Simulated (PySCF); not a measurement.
## Radial density of Fm⁸⁸⁺ (fermium, charge +88)

BLYP, [Ne] 3s2, closed-shell 1S. Computed with PySCF 2.14 in an even-tempered Gaussian basis (16 s from 36 bohr⁻², ratio 2.5; 10 p from 46 bohr⁻², ratio 2.5; 4 d from 170 bohr⁻², ratio 2.7; 4 f from 250 bohr⁻², ratio 2.7), with the non-relativistic Hamiltonian (point nucleus).

```json
{"r (bohr)": "0.000221", "4πr²ρ (e/bohr)": "0.4263"}
{"r (bohr)": "0.000372", "4πr²ρ (e/bohr)": "1.170"}
{"r (bohr)": "0.000626", "4πr²ρ (e/bohr)": "3.147"}
{"r (bohr)": "0.00105", "4πr²ρ (e/bohr)": "8.173"}
{"r (bohr)": "0.00177", "4πr²ρ (e/bohr)": "20.03"}
{"r (bohr)": "0.00298", "4πr²ρ (e/bohr)": "44.50"}
{"r (bohr)": "0.00501", "4πr²ρ (e/bohr)": "83.95"}
{"r (bohr)": "0.00843", "4πr²ρ (e/bohr)": "121.3"}
{"r (bohr)": "0.0142", "4πr²ρ (e/bohr)": "120.5"}
{"r (bohr)": "0.0239", "4πr²ρ (e/bohr)": "108.3"}
{"r (bohr)": "0.0401", "4πr²ρ (e/bohr)": "149.3"}
{"r (bohr)": "0.0675", "4πr²ρ (e/bohr)": "95.79"}
{"r (bohr)": "0.113", "4πr²ρ (e/bohr)": "25.21"}
{"r (bohr)": "0.191", "4πr²ρ (e/bohr)": "9.251"}
{"r (bohr)": "0.321", "4πr²ρ (e/bohr)": "0.1763"}
```

A non-relativistic calculation at this Z misses sizeable relativistic shifts. Spin-orbit coupling, which splits the p, d and f shells strongly at this Z, is absent.
